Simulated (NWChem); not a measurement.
```json
[
 {"": "A", "SMILES": "CBN", "formula": "CH6BN", "geometry optimised at": "PBE0/def2-SVP"},
 {"": "B", "SMILES": "C[C@H]1C[C@]1(F)Cl", "formula": "C4H6ClF", "geometry optimised at": "PBE0/def2-SVP"},
 {"": "C", "SMILES": "[BeH][CH3]", "formula": "CH4Be", "geometry optimised at": "PBE-D3(BJ)/def2-SVP"},
 {"": "D", "SMILES": "[NH2][Mg][SH]", "formula": "MgNH3S", "geometry optimised at": "PBE-D3(BJ)/def2-SVP"}
]
```

Task: Rank by vertical ionisation energy (ΔSCF), lowest first, as NWChem gives it at CAM-B3LYP/6-31+G*. Flexible species stand in one conformer each, which need not be the lowest.

Result: D (9.01 eV), B (10.19 eV), A (10.83 eV), C (11.07 eV)
